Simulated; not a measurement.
Reaction: C2H2O (SMILES C(O)#C) → C2HO (SMILES C#C[O], doublet) + H (doublet) (the H-O bond breaks)
Each species at its own B3LYP-D3(BJ)/def2-TZVP minimum, one conformer.

Total energies in hartree. UHF or UKS for unpaired electrons; spin-orbit terms are left out. Correlated methods leave the cores frozen. No relativity. For partners of very few electrons the exact lower level stands in for a higher one. The UHF reference of C2HO (C#C[O], doublet) is spin-contaminated (<S^2> up to 0.07 over the pure value in the sets run).

```csv
species,HF/cc-pVTZ,CCSD(T)/cc-pVTZ,HF/cc-pVQZ,CCSD(T)/cc-pVQZ,CCSDT(Q)/cc-pVTZ
1: C2H2O (SMILES C#CO),-151.72785,-152.30357,-151.73904,-152.34972,-152.30516
"2: C2HO (SMILES C#C[O], doublet)",-151.14021,-151.68058,-151.15105,-151.72440,-151.68342
3: H (doublet),-0.49981,-0.49981,-0.49995,-0.49995,-0.49981
```

Question: Work out the bond dissociation energy (enthalpy at 298 K, B3LYP-D3(BJ) rigid-rotor harmonic-oscillator terms) in kcal/mol: take Hartree-Fock from cc-pVQZ, extrapolate the CCSD(T) correlation energy as X^-3 (X = 3, 4), and add CCSDT(Q) - CCSD(T) in cc-pVTZ. The further terms named in the bracket sum to -0.01077 hartree. 1 hartree = 627.51 kcal/mol.

Answer: 
Species 1: correlation (64·(-0.61068) - 27·(-0.57572))/37 = -0.63619; step -0.00159; E1 = -151.73904 + (-0.63619) + (-0.00159) = -152.37682
Species 2: correlation (64·(-0.57335) - 27·(-0.54037))/37 = -0.59742; step -0.00284; E2 = -151.15105 + (-0.59742) + (-0.00284) = -151.75131
Species 3: correlation (64·(0.00000) - 27·(0.00000))/37 = 0.00000; step +0.00000; E3 = -0.49995 + (0.00000) + (+0.00000) = -0.49995
-1·E1 +1·E2 +1·E3 -0.01077 = 0.11479 hartree = 72.0 kcal/mol. From measured enthalpies of formation at 298 K: 72.5 kcal/mol (Active Thermochemical Tables 1.112 (ions: stationary electron), as tabulated in the package chemicals). The calculations leave out spin-orbit terms. The composite differs from it by -0.5 kcal/mol; core, relativistic and spin-orbit terms are not in it.
